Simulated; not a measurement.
C2H9NO2Si: where a starting geometry ends

The starting geometry of this gas-phase singlet was optimised with GFN2-xTB; its bonds are those of `CO[SiH](N)OC`.

```yaml
atoms:
  - { symbol: C, position_ang: [-1.5310, 1.0422, 1.0991] }
  - { symbol: C, position_ang: [-0.1055, 1.7862, -3.1795] }
  - { symbol: N, position_ang: [-0.0652, -1.4301, -0.6331] }
  - { symbol: O, position_ang: [-0.9354, 1.1391, -0.1597] }
  - { symbol: O, position_ang: [0.0777, 0.5878, -2.4829] }
  - { symbol: Si, position_ang: [-0.8248, -0.0292, -1.2854] }
  - { symbol: H, position_ang: [-2.6199, 1.0386, 1.0076] }
  - { symbol: H, position_ang: [-1.2229, 0.1274, 1.6088] }
  - { symbol: H, position_ang: [-1.2222, 1.9090, 1.6854] }
  - { symbol: H, position_ang: [-2.1448, -0.4565, -1.7465] }
  - { symbol: H, position_ang: [0.7469, -1.2909, -0.0517] }
  - { symbol: H, position_ang: [0.1066, -2.1987, -1.2593] }
  - { symbol: H, position_ang: [0.7838, 1.9578, -3.7880] }
  - { symbol: H, position_ang: [-0.9807, 1.7183, -3.8307] }
  - { symbol: H, position_ang: [-0.2427, 2.6211, -2.4901] }
```

**Question.** Where would you expect an optimisation with B3LYP/def2-SVP to take it?

**Answer.** It keeps its bonds, and is `CO[SiH](N)OC`.

The energy falls by 0.14 eV over 12 steps:

| step | E − E(last) (eV) |
| --- | --- |
| 1 | 0.141 |
| 2 | 0.047 |
| 3 | 0.020 |
| 5 | 0.003 |
| 6 | 0.001 |
| 7 | 0.000 |
| 8 | 0.000 |
| 10 | 0.000 |
| 11 | 0.000 |
| 12 | 0.000 |

Final geometry (Å):

```yaml
atoms:
  - { symbol: C, position_ang: [-1.5572, 1.0689, 1.0512] }
  - { symbol: C, position_ang: [-0.1015, 1.8344, -3.1438] }
  - { symbol: N, position_ang: [0.0274, -1.4272, -0.6019] }
  - { symbol: O, position_ang: [-0.9499, 1.1580, -0.2156] }
  - { symbol: O, position_ang: [0.0991, 0.5723, -2.5481] }
  - { symbol: Si, position_ang: [-0.7798, -0.0866, -1.3069] }
  - { symbol: H, position_ang: [-2.6602, 1.0149, 0.9754] }
  - { symbol: H, position_ang: [-1.2105, 0.1827, 1.6136] }
  - { symbol: H, position_ang: [-1.3033, 1.9697, 1.6335] }
  - { symbol: H, position_ang: [-2.1040, -0.5840, -1.7738] }
  - { symbol: H, position_ang: [1.0040, -1.3580, -0.3299] }
  - { symbol: H, position_ang: [-0.2012, -2.3683, -0.9061] }
  - { symbol: H, position_ang: [0.7556, 2.0564, -3.8000] }
  - { symbol: H, position_ang: [-1.0171, 1.8533, -3.7654] }
  - { symbol: H, position_ang: [-0.1817, 2.6355, -2.3885] }
```

No frequencies were run, so the end isn't proven a minimum. Run with an electronic-structure code, 24 s on 4 threads of Intel(R) Xeon(R) Platinum 8488C (Sapphire Rapids), on a shared host.
